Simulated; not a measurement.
Results of a calculation; reference values are marked as such.
Species: Fe4+. Configuration: [Ar] 3d4. Level of theory: non-relativistic Kohn-Sham, BLYP, spin-polarised, spherical densities, point nucleus; open shells are filled with parallel spins first (a radial shooting solver on a logarithmic mesh with Libxc functionals).

X-ray form factor f0, the Fourier transform of the density (f0(0) = 22):

sin(theta)/lambda (1/angstrom)  f0 (electrons)
0.05                                    21.798
0.1                                     21.214
0.15                                    20.302
0.2                                     19.145
0.25                                    17.835
0.3                                     16.458
0.4                                     13.790
0.5                                     11.525
0.6                                      9.786
0.8                                      7.643
1                                        6.517
1.25                                     5.559
1.5                                      4.687
2                                        3.161

Timing: the run behind this took 0.11 s of wall time on one thread (processor not recorded).
